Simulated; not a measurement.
A structure relaxed at PBE0-D4/def2-TZVP, charge 0, multiplicity 1:

Cartesian coordinates in Å:
```
F 0.3542 -1.8975 0.8556
C -0.2455 -0.7462 0.4877
Si -0.1180 0.4608 -1.0049
C 0.2986 0.5577 0.8059
S 1.4358 1.1302 1.7841
H -1.3350 -0.7993 0.6138
H 1.0410 0.5484 -1.9156
H -1.4310 0.7458 -1.6266
```

Task: Give its formula and SMILES.

Result: C2H3FSSi, `FC1[SiH2]C1=S`.

Task: Summarise the bond lengths by kind.

Result: 1 × C–F 1.349 Å; 2 × C–Si 1.861 to 1.924 Å; 1 × C–C 1.448 Å; 1 × C–H 1.098 Å; 2 × H–Si 1.477 to 1.480 Å; 1 × C–S 1.606 Å.

Results of the Gaussian-basis code of the program.

Wall-clock times of runs on this molecule (8 atoms): PBE0-D4/def2-TZVP relaxation, 5.1 min; PBE0-D4/def2-TZVP vibrational analysis, 8.4 min. They ran on 2 threads of AMD EPYC. The hosts were shared, and the program was a development build.
